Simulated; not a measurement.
# Ligand exchange: InH2(NH2) + C4H10S → InH2(SH) + C4H11N

Species: InH2(NH2), singlet; C4H10S (1-butanethiol) `CCCCS`, singlet; InH2(SH), singlet; C4H11N (butylamine) `CCCCN`, singlet. The partners trade NH2 for SH: In–NH2 and C–SH bonds give way to In–SH and C–NH2.

Shapes, held fixed at every level: PBE0-D4/def2-TZVP. Flexible molecules stand in one conformer, not always the lowest. Programs: an electronic-structure code. Electronic energies: no zero-point or thermal term.

```tsv
level	kind	ΔE (kJ/mol)	less CCSD(T)/def2-TZVPP
HF/def2-TZVPP	Hartree–Fock	-65.1	-11.9
PBE-D4/def2-TZVPP	GGA	-55.2	-2.0
B3LYP-D4/def2-TZVPP	global hybrid	-55.9	-2.7
PBE0-D4/def2-TZVPP	global hybrid	-60.0	-6.8
wB97M-V/def2-TZVPP	range-separated hybrid	-55.3	-2.1
B2PLYP/def2-TZVPP	double hybrid	-52.2	+1.0
CCSD(T)/def2-TZVPP	coupled cluster or CI	-53.2	0.0
```

The highest level, CCSD(T)/def2-TZVPP, gives ΔE = -53.2 kJ/mol; the levels span -65.1 to -52.2. The column of differences is taken from that level and isn't an error. No measured value is set beside it here. For atoms past krypton def2 sets carry core potentials with scalar relativity. Correlated rows may include outer-core shells of In, which these sets cover unevenly.

Time and hardware: 27 timed runs behind this (inputs of 5 to 16 atoms) needed 1.2 s to 18 min of wall time each (median 4.3 s), on 2 to 4 threads of Arm Neoverse V1 or Intel Xeon 6975P-C (where recorded). Some hosts were shared, and the program was a development build.
